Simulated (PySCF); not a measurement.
Constitutional and geometric isomers with formula CH7BN2. Gas-phase values, no solvent. One relaxed conformer stands for each flexible species; it need not be the lowest. Strings in code marks are SMILES.

Method: PBE-D3(BJ)/def2-TZVP // B3LYP-D3(BJ)/def2-TZVP in PySCF. All candidates: neutral, multiplicity 1. Delta-SCF ions had no search for a lower state. 

| Property | Result |
|---|---|
| HOMO | -4.97 eV |
| vertical ionisation energy (Delta-SCF) | 8.68 eV |
| LUMO | -0.41 eV |

Question: Say which member has these values.
(A) `BNCN`
(B) `NBCN`
(C) `BC(N)N`

Answer: B, `NBCN`. The others give `BC(N)N`: -5.44 eV, 8.83 eV, -2.38 eV; `BNCN`: -5.83 eV, 9.34 eV, -0.75 eV
